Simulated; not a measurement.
Reactions of H8OSi3 (`[SiH3]O[SiH2][SiH3]`).

Gas-phase electronic energies from the program, PBE0-D4/def2-TZVP geometries. CCSD(T)/CBS is the MP2 limit (def2-TZVPP, def2-QZVPP) plus CCSD(T) − MP2 in def2-TZVPP, frozen cores. This one scheme is used for every species, atoms too. Functionals use def2-TZVPP. Open shells (•) are unrestricted, without spin–orbit coupling. For Br, Ge, Mg outer-core shells are correlated without core-valence functions, so the limit isn't a true one: a few kJ/mol of doubt a bond, and 10 to 20 or more in all where bonds break to atoms. Scalar relativity is left out up to krypton. Each species was taken in one conformer, which may not be the lowest.

| reaction | CCSD(T)/CBS(def2) (kcal/mol) |
| --- | --- |
| `[SiH3]O[SiH2][SiH3]` + `C#C[SiH2][GeH3]` → `[SiH3][SiH2][SiH2][GeH3]` + `C#CO[SiH3]` | 50.9 |
| `[SiH3]O[SiH2][SiH3]` + `BN[SiH2]Cl` → `BN([SiH3])[SiH2]Cl` + `[SiH3]O[SiH3]` | ? |
| `[SiH3]O[SiH2][SiH3]` + H• → `[SiH3]O[SiH][SiH3]`• + H₂ | -15.0 |
| `[SiH3]O[SiH2][SiH3]` + `OBO` → `OBO[SiH2][SiH3]` + `O[SiH3]` | ? |
| `[SiH3]O[SiH2][SiH3]` + `O[SiH](O)Br` → `O[SiH](Br)O[SiH3]` + `[SiH3]O[SiH3]` | -26.3 |
| `[SiH3]O[SiH2][SiH3]` + `[OH][Mg][SH]` → `[SiH3][O][Mg][SH]` + `O[SiH2][SiH3]` | -4.1 |
| `[SiH3]O[SiH2][SiH3]` + `[SiH3]SCS` → `[SiH3][SiH2]SCS` + `O[SiH2][SiH3]` | 23.9 |
| `[SiH3]O[SiH2][SiH3]` + `[CH2]1[NH][AlH]1` → `[SiH3][SiH2][N]1[CH2][AlH]1` + `O[SiH3]` | ? |
| `[SiH3]O[SiH2][SiH3]` + `BB1CC1` → `[SiH3]BB1CC1` + `[SiH3]O[SiH3]` | -1.3 |

Task: Fill in the missing values. (An estimate is asked.)

Result: The calculation gave: `[SiH3]O[SiH2][SiH3]` + `BN[SiH2]Cl` → `BN([SiH3])[SiH2]Cl` + `[SiH3]O[SiH3]`: -11.1 kcal/mol; `[SiH3]O[SiH2][SiH3]` + `OBO` → `OBO[SiH2][SiH3]` + `O[SiH3]`: +4.0 kcal/mol; `[SiH3]O[SiH2][SiH3]` + `[CH2]1[NH][AlH]1` → `[SiH3][SiH2][N]1[CH2][AlH]1` + `O[SiH3]`: +7.0 kcal/mol.

Largest T1 diagnostic: 0.016, for `[SiH3]BB1CC1`.

Wall times of runs on species here (2 to 14 atoms): PBE0-D4/def2-TZVPP single point (23 runs), 0.05 to 5.5 s each; MP2/def2-QZVPP single point (21 runs), 3.8 to 34 s each; PBE0-D4/def2-TZVP relaxation (23 runs), 0.15 s to 4.5 min each; PBE0-D4/def2-TZVP vibrational analysis (20 runs), 0.15 s to 3.5 min each. They ran on 2 to 8 threads of various AMD EPYC, Arm Neoverse and Intel Xeon processors (where recorded). Some hosts were shared, so the times are rough. The program was a development build.
